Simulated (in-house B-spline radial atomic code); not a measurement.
Radial electron density of Fr II (Fr+), [Xe] 4f14 5d10 6s2 6p6. Level of theory: scalar-relativistic (X2C) BLYP, spin-polarised, spherical fractional occupations, Fermi nucleus of rms radius 5.6951 fm; calculated with an all-electron radial atomic-structure program (B-spline basis).

One-electron X2C: radii and densities carry no picture-change correction, so inner-shell <1/r> comes out high (for 1s by about 2 % at Z = 33, 5 % at 54, 10 % at 75, 30 % at 118) and <r> low.

Columns: r (bohr), 4πr²n(r) (electrons per bohr), bar.

```
 0.00023    4.581 #
0.000287    6.114 ##
0.000358    8.105 ##
0.000448    10.73 ###
0.000559    14.07 ####
0.000698    18.36 #####
0.000871    23.79 ######
 0.00109     30.7 ########
 0.00136    39.12 ##########
  0.0017    49.38 #############
 0.00212    61.32 ################
 0.00264    74.75 ####################
  0.0033    89.45 #######################
 0.00412    104.1 ###########################
 0.00515    117.2 ###############################
 0.00643    126.7 #################################
 0.00803    130.6 ##################################
    0.01    128.1 ##################################
  0.0125    120.2 ################################
  0.0156    111.4 #############################
  0.0195    108.5 ############################
  0.0244    118.1 ###############################
  0.0304    139.1 #####################################
   0.038    161.3 ##########################################
  0.0474    167.5 ############################################
  0.0592    152.3 ########################################
  0.0739    133.3 ###################################
  0.0923    136.3 ####################################
   0.115    155.7 #########################################
   0.144    152.9 ########################################
    0.18    116.6 ###############################
   0.224    93.47 #########################
    0.28    105.2 ############################
    0.35    107.8 ############################
   0.437    76.25 ####################
   0.546     44.5 ############
   0.681    33.83 #########
   0.851    28.41 #######
    1.06    18.96 #####
    1.33    10.95 ###
    1.66     7.35 ##
    2.07    5.127 #
    2.58    2.888 #
    3.22    1.161 
    4.03   0.3097 
    5.03  0.05202 
    6.28 0.004776 
    7.84 0.0002136
```

On this grid the curve has 4 maxima, near 0.00803, 0.0474, 0.115, 0.35 bohr.

The 6p down radial function P(r) = rR(r), positive near the nucleus:

| r (bohr) | P |
| --- | --- |
| 0.000559 | 0.0009522 |
| 0.000871 | 0.001751 |
| 0.00136 | 0.003285 |
| 0.00212 | 0.006235 |
| 0.0033 | 0.01187 |
| 0.00515 | 0.02252 |
| 0.00803 | 0.04143 |
| 0.0125 | 0.07153 |
| 0.0195 | 0.11 |
| 0.0304 | 0.1338 |
| 0.0474 | 0.09024 |
| 0.0739 | -0.05741 |
| 0.115 | -0.1811 |
| 0.18 | -0.01028 |
| 0.28 | 0.2545 |
| 0.437 | -0.02828 |
| 0.681 | -0.3925 |
| 1.06 | 0.09234 |
| 1.66 | 0.7286 |
| 2.58 | 0.6327 |
| 4.03 | 0.2227 |
| 6.28 | 0.02815 |

Time and hardware: the calculation behind this took 0.23 s of wall time on one thread (processor not recorded).
